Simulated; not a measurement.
Species: C₃H₈Si, SMILES `[SiH]1(CC1)C` (charge 0, multiplicity 1), formula C$_{3}$H$_{8}$Si.

**Question.** How many basis functions does frozen-core CCSD(T)/cc-pVTZ // PBE0-D3(BJ)/def2-TZVP use, how many core orbitals are frozen, and how many electrons are correlated?

**Answer.** 236 basis functions and 8 frozen orbitals, which leaves 24 correlated electrons. Core time is of the order of minutes.
